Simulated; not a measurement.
Coupled-cluster run, `[BH2][AlH][CH2][SiH3]`.

```yaml
crystal:
  periodic: [false, false, false]
  atoms:
    - {symbol: B, position_ang: [-1.844720, 1.900565, -0.223632]}
    - {symbol: Al, position_ang: [-0.031823, 1.186860, 0.608962]}
    - {symbol: C, position_ang: [0.310997, -0.728648, 0.836556]}
    - {symbol: Si, position_ang: [1.075161, -1.521601, -0.668840]}
    - {symbol: H, position_ang: [-1.999465, 2.061051, -1.403389]}
    - {symbol: H, position_ang: [-2.805150, 2.183550, 0.439324]}
    - {symbol: H, position_ang: [1.118310, 2.202187, 1.047952]}
    - {symbol: H, position_ang: [-0.620438, -1.261821, 1.056972]}
    - {symbol: H, position_ang: [0.994364, -0.873432, 1.680831]}
    - {symbol: H, position_ang: [2.333416, -0.818638, -1.048289]}
    - {symbol: H, position_ang: [0.144519, -1.425427, -1.828897]}
    - {symbol: H, position_ang: [1.401929, -2.959843, -0.463549]}
basis:
  gaussian: {orbitals: def2-SVP}
correlation: {method: ccsd_t}
```

```sh
$ dft run in.yaml --threads 2 --pin off --events-out ev --progress --plain --max-ram 4352MiB
```

Log, shortened:

```
Functional definition: HF
1033 factors; integrals over basis functions are off by at most 1.1e-3 eV
mean field evaluation 1: about -16264.5569 eV, gradient 2.6e1 eV
mean field evaluation 2: about -16264.5824 eV, gradient 2.6e1 eV
mean field evaluation 4: about -16266.8863 eV, gradient 3.0e0 eV
mean field evaluation 8: about -16266.9251 eV, gradient 5.6e-4 eV
mean field -16266.92513887 eV, -597.7984727355 hartree, gradient 1.9e-6 eV, S^2 0.000000; 0 other end points of the search recorded, 0 dependent functions left out
12 core orbitals not correlated: weight in the atoms' cores, before any rotation towards them, 1.000 or more for the frozen orbitals, at most 0.000 for the correlated occupied ones
reference -16266.92513887 eV, -597.7984727355 hartree; 11, 11 occupied and 81, 81 virtual orbitals, 1033 factors
second order -10.63884901 eV of doubles, -0.00000000 eV of singles
cycle   1  -11.97062747 eV  change    -1.3e0 eV  update   8.6e-2
cycle   2  -12.45374363 eV  change   -4.8e-1 eV  update   2.8e-2
cycle   3  -12.48916294 eV  change   -3.5e-2 eV  update   8.7e-3
cycle   4  -12.48621506 eV  change    2.9e-3 eV  update   3.2e-3
cycle   5  -12.48549905 eV  change    7.2e-4 eV  update   1.3e-3
cycle   6  -12.48535797 eV  change    1.4e-4 eV  update   5.3e-4
cycle   7  -12.48535858 eV  change   -6.1e-7 eV  update   2.1e-4
cycle   8  -12.48541053 eV  change   -5.2e-5 eV  update   8.4e-5
cycle   9  -12.48541583 eV  change   -5.3e-6 eV  update   2.5e-5
perturbative correction -0.32845096 eV, -0.0120703502 hartree
Total energy: -16279.73900565 eV, -598.2693736544 hartree
```

Hardware: 2 threads of an Arm Neoverse V2 on a shared host. Wall time 3.8 s, peak host memory 0.45 GiB.

MP2 recovers 83.0 % of the CCSD(T) correlation energy and the triples give 2.6 %; T1 = 0.0105.
